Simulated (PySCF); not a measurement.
## Computed structure and properties of [Tm(ox)]+

System: [Tm(ox)]+ (singlet in the valence; each metal's 4f electrons, 12 of them, lie in its core potential, out of spins and levels); start: template (C2v). Method: PySCF 2.14.0, RKS PBE0, Tm lcecp-1-SVP with ECP58, O def2-SVP, C def2-SVP; non-relativistic Hamiltonian with scalar-relativistic core potentials where named; density fitting; no spin-orbit coupling.

Input of the relaxation:

```python
mol = gto.M(atom='''
Tm     0.00000     0.00000    -1.07584
O      1.33000    -0.00000     0.93396
O     -1.33000     0.00000     0.93396
C      0.78000    -0.00000     2.08396
C     -0.78000     0.00000     2.08396
O      1.35000    -0.00000     3.18396
O     -1.35000     0.00000     3.18396''',
    basis={'Tm': 'lcecp-1-SVP', 'O': 'def2-SVP', 'C': 'def2-SVP'},
    ecp={'Tm': 'lcecp-1-SVP'},
    charge=1, spin=0)
mf = dft.RKS(mol, xc='PBE0')
mf.grids.atom_grid = (50, 194)  # f atoms: unpruned, at least (60, 302)
mf = mf.density_fit()  # fitting sets: Tm AutoAux, O def2-universal-JKFIT, C def2-universal-JKFIT
mf.conv_tol = 1e-08; mf.max_cycle = 55
mf.kernel(dm0)  # dm0: converged density of the start geometry
# quasi-Newton relaxation in Cartesian coordinates to a largest gradient under 0.00045 Eh/bohr, steps kept in the point group
```

Run from Python with OMP_NUM_THREADS=2; the lines above give its settings. Where DIIS fails, smearing, a level shift and second-order steps follow.
It took 41 s on 2 threads of Arm Neoverse V1, with other jobs on the host, from the converged density of the start.

Course of the relaxation:

```
step  energy above end (eV)  largest force component within the symmetry (eV/Å)
   0                 3.1516                                               6.722
   1                 1.5098                                               6.653
   2                 0.1848                                               2.410
   3                 0.0535                                               1.364
   4                 0.0049                                               0.362
   5                 0.0003                                               0.077
   6                 0.0000                                               0.034
   7                 0.0000                                               0.008
```

Relaxed geometry (C2v):

```xyz
7

Tm    0.0000    0.0000   -0.6961
O     1.2470    0.0000    0.8172
O    -1.2470    0.0000    0.8172
C     0.7851    0.0000    2.1143
C    -0.7851    0.0000    2.1143
O     1.4541    0.0000    3.0805
O    -1.4541    0.0000    3.0805
```

```json
{"contact": "Tm1–O2 (ox)", "Å": "1.961"}
```

On the finer grid (75, 302):

```json
{
  "HOMO": "-12.21 eV",
  "LUMO": "-8.33 eV",
  "Dipole about the centre of mass": "10.89 D",
  "Set of Mulliken populations of Tm1 outside the core potential": "s 2.19, p 6.12, d 1.12, f 0.06",
  "D3(BJ) dispersion energy (not in the energies)": "-0.148 eV"
}
```

```tsv
atom	Mulliken (e)	Löwdin (e)	spin (e)
Tm1	1.51	1.23	0.00
O2	-0.45	-0.20	0.00
O3	-0.45	-0.20	0.00
C4	0.27	0.10	0.00
C5	0.27	0.10	0.00
O6	-0.07	-0.01	0.00
O7	-0.07	-0.01	0.00
```

The 4f levels lie in the core potential and are missing. Their spin isn't counted.

On the grid (50, 194), as all that follows. Harmonic modes: a minimum; lowest 98 cm⁻¹ (negative: unstable), highest 1988 cm⁻¹, zero-point energy 0.718 eV.

Rigid scan of ox along the line from its metal:

| distance to the donors' midpoint (Å) | energy (eV) |
| --- | --- |
| 1.21 | 2.069 |
| 1.31 | 0.849 |
| 1.41 | 0.195 |
| 1.51 | 0.000 |
| 1.61 | 0.162 |
| 1.71 | 0.588 |
| 1.81 | 1.198 |
| 1.96 | 2.318 |

One start shape was tried, so this needn't be the lowest isomer.

An lcecp potential fixes the number of 4f electrons, so in runs with it no electron can move into or out of that shell.
